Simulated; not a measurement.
Consider the cleavage of the B–Ga bond: `[CH3][Ga]([CH3])[BH]Cl` + `C[SeH]` → `C[Se]BCl` + `[CH3][GaH][CH3]`.

Computed with an electronic-structure code on PBE0-D4/def2-TZVP structures; ΔE is electronic, products minus reactants. CBS: MP2 limit from def2 TZ/QZ plus the TZ coupled-cluster correction, frozen cores. DFT in def2-TZVPP. HSE06 is defined as in plane-wave codes. For Ga, Se outer-core shells are correlated without core-valence functions, which leaves a few kJ/mol of doubt a bond. Scalar relativity is left out up to krypton. Each species was taken in one conformer, which may not be the lowest.

```tsv
species	HSE06 energy (Eh)
`[CH3][Ga]([CH3])[BH]Cl`	-2489.84258
`C[SeH]`	-2441.74006
`C[Se]BCl`	-2926.68164
`[CH3][GaH][CH3]`	-2004.93876
```

Q: Work out ΔE.

A: ΔE = (-2926.68164) + (-2004.93876) − (-2489.84258) − (-2441.74006) = -0.03776 Eh = -23.7 kcal/mol. CCSD(T)/CBS gives -23.4 kcal/mol.

Largest T1 diagnostic among the species: 0.012.

At CCSD(T), def2-SVP lies −1.2 kcal/mol from the extrapolated value and def2-TZVPP +0.1 kcal/mol. Leaving LDA and LC-ωPBE aside and taking each functional with its dispersion term where it has one, the values, not all of them listed here, spread over 3.2 kcal/mol, from B97M-V to BLYP-D4. LDA lies −2.0 kcal/mol from PBE without D4. In def2-TZVPP, CCSD(T) changes the Hartree–Fock value by −1.1 kcal/mol (the triples alone add −0.6 kcal/mol) and MP2 changes it by −3.3 kcal/mol.

Wall-clock times of runs on species here (6 to 12 atoms): BLYP-D4/def2-TZVPP single point (4 runs), 1.4 to 2.7 s each; PBE0-D4/def2-TZVP vibrational analysis (4 runs), 43 s to 3.9 min each. They ran on 2 to 4 threads of Arm Neoverse V1 (where recorded). Some hosts were shared with other jobs. The program was a development build.
